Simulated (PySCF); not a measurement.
## Rf⁷⁷⁺: ionisation energy

Rf⁷⁷⁺ [Ar] 3d9 (2D) → Rf⁷⁸⁺ [Ar] 3d8 (3F), as a difference of total energies. Calculation: PySCF 2.14, in an even-tempered Gaussian basis (16 s from 27 bohr⁻², ratio 2.5; 13 p from 35 bohr⁻², ratio 2.5; 7 d from 35 bohr⁻², ratio 2.5; 4 f from 140 bohr⁻², ratio 2.7; 3 g from 210 bohr⁻², ratio 2.7); the spin-free X2C one-electron Hamiltonian (Gaussian nucleus). Correlated levels: outer shells: [Ne] frozen; virtual orbitals above 40 to 60 times the deepest correlated orbital energy dropped. The calculations carry no spin-orbit coupling.

```tsv
method	ionisation energy (eV)
UHF	10503.2
LDA	10501.0
PBE	10499.6
r2SCAN	10499.5
TPSSh	10498.2
MP2 (outer shells)	10505.1
SCS-MP2 (outer shells)	10504.8
```

Q: Estimate what B97-3 gives.

A: 10502.0 eV, closest to LDA among the rows shown.

Q: Estimate what PBE0 gives.

A: 10501.2 eV, closest to LDA among the rows shown.

Spin-orbit coupling is strong in these open shells (close to jj coupling). The scalar numbers leave it out and a first-order estimate fails, so it can dominate the gap to the real levels.

Breit and QED terms and the two-electron picture change are absent.

For comparison: 10360 ± 120 eV (theoretical estimate listed by NIST; NIST Atomic Spectra Database, ionization energies).
